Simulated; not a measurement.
C2H7InO, SMILES CC[O][InH2].

Geometry optimised at B3LYP-D3(BJ)/def2-SVP. The structure was generated by enumeration; whether it is a known compound was not checked. The def2 effective core potentials stand for the cores of In; spin–orbit coupling is left out. One conformer was computed; it need not be the lowest.

Two levels are set side by side: PBE/def2-SVPD and PBE0/def2-SVPD. Energy differences of separate SCF runs at the same geometry; the states with an electron removed or added have multiplicity 2 and 2. Differences are taken from unrounded values.

```json
[
 {"quantity": "vertical ionisation energy (eV)", "PBE": "9.07"},
 {"quantity": "vertical singlet–triplet gap (eV)", "PBE": "4.17"}
]
```

Problem. These are the PBE values. What does PBE0 give? (Estimate from the structure and the level; the computed values follow.)

Solution. 
```csv
quantity,PBE0,PBE minus PBE0
vertical ionisation energy (eV),9.19,-0.12
vertical singlet–triplet gap (eV),4.43,-0.26
```
